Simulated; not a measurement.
Initial-state core-level shifts of neutral francium when its valence configuration changes from [Rn] 7s1. All-electron calculation, Dirac Kohn-Sham, LDA (Slater exchange, Perdew-Wang correlation), spin-unpolarised, spherical densities, finite nucleus; open shells are shared between the two j in proportion to 2j + 1; Fermi nuclear charge, rms radius 5.6951 fm. Program: a radial shooting solver on a logarithmic mesh with Libxc functionals. Shifts are changes of the shell-averaged eigenvalues in eV (positive: less bound); the change of the density at the nucleus, which sets a Mossbauer isomer shift, is in e/bohr^3, on a base of 4.069e+06.

| valence | 1s | 4s | 5d | 6p | density at nucleus |
|---|---|---|---|---|---|
| 5f1 | -3.628 | -3.623 | -3.610 | -3.506 | -51.2 |
| 6d1 | -0.559 | -0.539 | -0.522 | -0.491 | -53.5 |
| 7s0.5 7p0.5 | -0.754 | -0.754 | -0.751 | -0.723 | -24.4 |
| 5f0.5 7s0.5 | -1.978 | -1.976 | -1.971 | -1.932 | -19.5 |
| 7p1 | -1.461 | -1.461 | -1.455 | -1.395 | -51.9 |

Cost: 6 timed runs behind this took 0.26 to 0.33 s of wall time each (median 0.28 s), on one thread (processor not recorded).
